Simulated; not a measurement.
Born–Oppenheimer molecular dynamics of CH$_{6}$AlFOSSi (12 atoms, charge 0, multiplicity 1). It starts from a relaxed structure.

These are results of an electronic-structure code, UKS B3LYP-D4/STO-3G, not measurements.

- ensemble: NVT, Langevin thermostat
- time step: 0.5 fs
- steps asked: 95
- set temperature: 700 K
- friction: 0.05 /fs
- temperature schedule: 23 steps to 700 K, then 71 steps to 2100 K
- seed: 581067

Frames 1 fs apart, positions in Å, forces in eV/Å.

Velocities at 15.0 fs (Å/ps):

```
F -1.65 0.91 -4.16
C 3.29 2.71 -0.55
Si -1.94 -3.52 4.69
O 1.12 -0.23 -5.20
Al -2.14 2.99 -8.19
S -2.07 -3.07 1.03
H -9.68 35.70 3.88
H -11.28 7.68 17.72
H -25.08 -2.86 -1.06
H 39.21 10.15 -30.41
H 3.94 10.70 -18.25
H -2.40 -19.22 22.28
```

```xyz
12
Properties=species:S:1:pos:R:3:forces:R:3 time_fs=15.0 energy_less_start_eV=0.722 T=376
F -1.031 -0.812 -0.135 -0.21 -1.06 -0.13
C 0.418 -0.682 -0.477 1.61 2.39 -1.37
Si 1.412 -0.695 1.248 -1.05 1.13 -0.83
O 0.333 0.576 -1.295 2.13 -2.25 1.39
Al -1.379 0.621 -1.254 -1.77 0.52 -0.73
S -2.184 2.144 -0.107 -1.97 0.94 -0.56
H 0.774 -1.525 -1.185 -0.82 0.21 1.02
H 0.663 0.052 2.256 0.46 0.34 -0.52
H 2.813 -0.336 1.092 -0.33 -0.03 0.05
H 1.203 -1.996 1.690 0.31 -1.68 0.38
H -2.262 0.354 -2.446 0.34 -0.37 0.19
H -1.364 2.210 0.910 1.31 -0.16 1.12
12
Properties=species:S:1:pos:R:3:forces:R:3 time_fs=16.0 energy_less_start_eV=0.693 T=404
F -1.032 -0.810 -0.139 -0.18 -1.01 -0.15
C 0.421 -0.678 -0.478 1.16 3.04 -0.79
Si 1.410 -0.698 1.253 -1.53 1.82 -0.78
O 0.335 0.575 -1.300 2.00 -2.11 1.40
Al -1.381 0.624 -1.262 -1.60 0.46 -0.71
S -2.185 2.141 -0.106 -1.45 1.00 0.07
H 0.759 -1.492 -1.178 -0.45 -0.59 0.49
H 0.648 0.061 2.274 0.71 -0.01 -0.83
H 2.796 -0.343 1.092 0.04 0.14 0.02
H 1.242 -1.996 1.667 0.16 -2.17 0.58
H -2.257 0.360 -2.463 0.36 -0.35 0.24
H -1.364 2.187 0.941 0.78 -0.21 0.47
12
Properties=species:S:1:pos:R:3:forces:R:3 time_fs=17.0 energy_less_start_eV=0.702 T=546
F -1.033 -0.808 -0.143 -0.18 -0.89 -0.19
C 0.424 -0.671 -0.480 0.70 3.56 -0.14
Si 1.409 -0.701 1.257 -1.98 2.14 -0.60
O 0.339 0.575 -1.302 1.82 -1.89 1.36
Al -1.383 0.627 -1.273 -1.36 0.40 -0.56
S -2.185 2.139 -0.105 -0.67 1.02 1.06
H 0.738 -1.461 -1.174 -0.05 -1.41 -0.08
H 0.638 0.073 2.295 0.95 -0.34 -1.14
H 2.782 -0.355 1.083 0.37 0.31 -0.01
H 1.285 -2.003 1.657 0.06 -2.30 0.65
H -2.253 0.372 -2.477 0.33 -0.35 0.19
H -1.354 2.152 0.986 -0.01 -0.24 -0.55
12
Properties=species:S:1:pos:R:3:forces:R:3 time_fs=18.0 energy_less_start_eV=0.714 T=517
F -1.033 -0.807 -0.144 -0.13 -0.69 -0.30
C 0.428 -0.659 -0.480 0.34 3.66 0.25
Si 1.406 -0.704 1.259 -2.42 1.92 -0.34
O 0.345 0.574 -1.306 1.55 -1.64 1.34
Al -1.385 0.631 -1.284 -0.76 0.39 0.05
S -2.184 2.138 -0.104 -0.17 0.95 1.69
H 0.723 -1.437 -1.172 0.21 -1.93 -0.41
H 0.628 0.080 2.304 1.08 -0.54 -1.29
H 2.764 -0.373 1.077 0.82 0.52 -0.05
H 1.324 -2.019 1.654 -0.02 -2.01 0.57
H -2.231 0.384 -2.472 -0.02 -0.45 -0.31
H -1.351 2.107 1.021 -0.49 -0.19 -1.18
12
Properties=species:S:1:pos:R:3:forces:R:3 time_fs=19.0 energy_less_start_eV=0.667 T=468
F -1.034 -0.806 -0.142 -0.13 -0.49 -0.42
C 0.430 -0.642 -0.479 0.37 2.90 -0.01
Si 1.397 -0.705 1.261 -2.36 1.17 -0.05
O 0.348 0.575 -1.308 1.39 -1.45 1.30
Al -1.387 0.634 -1.293 -0.09 0.53 1.04
S -2.185 2.136 -0.100 0.05 0.82 1.86
H 0.722 -1.440 -1.169 0.13 -1.55 -0.12
H 0.624 0.080 2.313 1.11 -0.59 -1.30
H 2.758 -0.399 1.075 0.90 0.63 -0.05
H 1.345 -2.049 1.655 -0.10 -1.23 0.33
H -2.201 0.396 -2.453 -0.62 -0.64 -1.19
H -1.353 2.065 1.038 -0.65 -0.11 -1.39
12
Properties=species:S:1:pos:R:3:forces:R:3 time_fs=20.0 energy_less_start_eV=0.564 T=559
F -1.036 -0.806 -0.141 -0.08 -0.33 -0.53
C 0.430 -0.623 -0.477 0.61 1.71 -0.49
Si 1.387 -0.706 1.264 -1.64 0.18 -0.21
O 0.351 0.574 -1.312 1.29 -1.29 1.26
Al -1.385 0.634 -1.300 0.13 0.72 1.62
S -2.185 2.136 -0.095 0.13 0.62 1.70
H 0.735 -1.455 -1.163 -0.13 -0.76 0.43
H 0.641 0.063 2.306 0.82 -0.32 -0.90
H 2.761 -0.422 1.067 0.63 0.65 0.00
H 1.361 -2.082 1.653 -0.19 -0.41 0.09
H -2.182 0.407 -2.450 -0.93 -0.74 -1.68
H -1.352 2.026 1.035 -0.64 -0.04 -1.30
12
Properties=species:S:1:pos:R:3:forces:R:3 time_fs=21.0 energy_less_start_eV=0.467 T=590
F -1.039 -0.804 -0.141 -0.02 -0.19 -0.62
C 0.430 -0.602 -0.478 0.89 0.48 -0.78
Si 1.379 -0.707 1.267 -0.65 -0.82 -0.76
O 0.353 0.573 -1.315 1.22 -1.06 1.17
Al -1.383 0.634 -1.306 -0.17 0.81 1.52
S -2.186 2.136 -0.088 0.00 0.44 1.20
H 0.747 -1.473 -1.157 -0.38 0.00 0.88
H 0.662 0.034 2.289 0.35 0.22 -0.20
H 2.772 -0.444 1.060 0.21 0.62 0.08
H 1.367 -2.107 1.660 -0.26 0.19 -0.12
H -2.166 0.413 -2.475 -0.80 -0.69 -1.50
H -1.359 1.986 1.020 -0.39 0.00 -0.88
12
Properties=species:S:1:pos:R:3:forces:R:3 time_fs=22.0 energy_less_start_eV=0.485 T=656
F -1.043 -0.802 -0.139 0.11 -0.04 -0.75
C 0.432 -0.583 -0.483 1.04 -0.66 -0.77
Si 1.370 -0.707 1.270 0.69 -1.72 -1.58
O 0.351 0.569 -1.319 1.26 -0.79 1.01
Al -1.382 0.634 -1.311 -0.57 0.84 1.36
S -2.185 2.137 -0.081 -0.61 0.41 0.11
H 0.761 -1.493 -1.152 -0.60 0.66 1.17
H 0.683 -0.004 2.275 -0.26 0.94 0.68
H 2.793 -0.457 1.054 -0.47 0.51 0.21
H 1.358 -2.122 1.677 -0.28 0.59 -0.33
H -2.151 0.420 -2.503 -0.63 -0.63 -1.26
H -1.384 1.950 0.988 0.33 -0.10 0.14
12
Properties=species:S:1:pos:R:3:forces:R:3 time_fs=23.0 energy_less_start_eV=0.586 T=625
F -1.046 -0.801 -0.140 0.20 0.10 -0.89
C 0.435 -0.565 -0.491 1.14 -1.65 -0.39
Si 1.361 -0.707 1.273 1.77 -2.18 -2.18
O 0.349 0.565 -1.321 1.35 -0.44 0.73
Al -1.380 0.638 -1.316 -1.12 0.77 0.98
S -2.185 2.139 -0.072 -1.14 0.43 -0.88
H 0.780 -1.509 -1.137 -0.77 1.12 1.21
H 0.704 -0.028 2.279 -0.64 1.39 1.26
H 2.815 -0.467 1.047 -1.13 0.40 0.34
H 1.344 -2.132 1.687 -0.29 0.82 -0.47
H -2.141 0.414 -2.536 -0.34 -0.52 -0.79
H -1.399 1.914 0.959 0.96 -0.24 1.07
12
Properties=species:S:1:pos:R:3:forces:R:3 time_fs=24.0 energy_less_start_eV=0.635 T=612
F -1.048 -0.801 -0.145 0.34 0.25 -0.98
C 0.442 -0.549 -0.500 0.92 -2.33 0.23
Si 1.354 -0.707 1.275 2.34 -2.03 -2.35
O 0.346 0.561 -1.322 1.50 -0.03 0.36
Al -1.378 0.645 -1.322 -1.69 0.60 0.55
S -2.185 2.139 -0.064 -1.18 0.41 -1.11
H 0.788 -1.516 -1.113 -0.75 1.27 1.01
H 0.719 -0.040 2.299 -0.66 1.46 1.31
H 2.836 -0.473 1.034 -1.67 0.26 0.48
H 1.316 -2.133 1.683 -0.24 0.80 -0.51
H -2.153 0.409 -2.562 0.02 -0.39 -0.25
H -1.394 1.886 0.950 1.08 -0.28 1.26
12
Properties=species:S:1:pos:R:3:forces:R:3 time_fs=25.0 energy_less_start_eV=0.627 T=724
F -1.052 -0.804 -0.149 0.56 0.46 -1.10
C 0.453 -0.535 -0.510 0.50 -2.93 0.85
Si 1.347 -0.709 1.274 2.26 -1.52 -1.96
O 0.342 0.556 -1.326 1.68 0.33 0.01
Al -1.376 0.651 -1.327 -2.23 0.37 0.23
S -2.186 2.140 -0.055 -0.72 0.21 -0.73
H 0.792 -1.525 -1.088 -0.68 1.41 0.78
H 0.733 -0.051 2.337 -0.47 1.27 0.92
H 2.840 -0.471 1.039 -1.83 0.14 0.51
H 1.270 -2.128 1.677 -0.13 0.66 -0.55
H -2.171 0.394 -2.581 0.35 -0.25 0.21
H -1.371 1.855 0.951 0.71 -0.14 0.83
12
Properties=species:S:1:pos:R:3:forces:R:3 time_fs=26.0 energy_less_start_eV=0.588 T=805
F -1.056 -0.808 -0.149 0.74 0.68 -1.23
C 0.461 -0.525 -0.518 -0.04 -2.85 1.79
Si 1.341 -0.710 1.273 1.64 -1.03 -1.12
O 0.339 0.550 -1.330 1.81 0.71 -0.35
Al -1.374 0.659 -1.331 -2.63 0.18 0.12
S -2.188 2.142 -0.046 -0.05 -0.08 -0.14
H 0.784 -1.509 -1.051 -0.40 0.85 0.20
H 0.741 -0.061 2.387 -0.14 0.93 0.23
H 2.824 -0.462 1.052 -1.65 0.02 0.47
H 1.216 -2.128 1.672 0.03 0.65 -0.63
H -2.185 0.382 -2.588 0.54 -0.16 0.44
H -1.331 1.824 0.951 0.14 0.10 0.22
```

Of the whole run (48 fs, mean temperature of the second half 1043 K): The schedule's set-point averaged 1656 K over the second half and the system 1043 K, so it lags behind the ramp. A run of 0.048 ps of so small a system gives no equilibrium averages. Limits of this set-up: minimal basis.

The run took 15 min on 1 CPU thread of a shared host.
